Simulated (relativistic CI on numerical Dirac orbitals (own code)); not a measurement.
## Ra76+: sensitivity of the levels to the model

Base calculation: Dirac-Coulomb-Breit CI, KLI orbitals optimised for each configuration, model QED, unscaled Slater integrals.

Configuration list (outside the closed core [Ne]): 3s², 3s3p, 3p², 3s3d, 3d², 3p3d, 3p4s, 3d4s, 3s4s, 3s4p, 3s4d, 3s4f, 3s5s, 3s5p, 4s², 3s5d, 3s5f, 3s5g, 3s6s, 3s6p, 3s6d. Levels of other configurations are missing.

Variants: (1) one mean potential for all configurations. Shifts of the energy above 3s² ¹S0, in eV, for the lowest level and the first level of each name with at least 55 % of one term (blank where a level changes its place among those of its configuration and J or its character, or is not in the variant):

```tsv
Level	Base	Δ(1)
3s² ¹S0	0.00	0.00
3s3p ³P°0	186.73	+0.25
3s3p ³P°1	207.44	+0.25
3p² ³P0	443.47	+0.54
3s3p ³P°2	1041.10	+0.24
3s3p ¹P°1	1087.90	+0.25
3p² ³P1	1279.24	+0.50
3s3d ³D1	1307.17	-0.03
3s3d ³D2	1329.19	+0.10
3s3d ³D3	1491.88	-0.04
3p3d ³F°2	1507.13	+0.31
3s3d ¹D2	1513.05	-0.03
3p² ³P2	2141.77	+0.46
3p² ¹S0	2166.57	+0.47
3p3d ³P°0	2392.18	+0.26
3p3d ³P°1	2392.52	+0.25
3p3d ³F°4	2549.71	+0.22
3p3d ³D°3	2586.40	+0.20
3p3d ¹P°1	2602.84	+0.21
3d² ³F2	2632.19	+0.13
3d² ³P0	2666.68	+0.18
3d² ³F3	2811.51	+0.06
```

At this charge energies of transitions that change n are usually good to better than 1 %, and those within a shell (Δn = 0) to a few per cent.

Ionisation energy from the two ground configurations alone: base 10719.5 eV. The NIST ASD value (theoretical) is 10720 eV.

LS names give the leading component of a level, which can be under half, so a name can repeat, a term be missing and a line seem to break the LS rules.

Time and hardware: of two timed runs behind this, the shorter took 0.99 s of wall time and the longer 1.3 s, on one thread (processor not recorded).
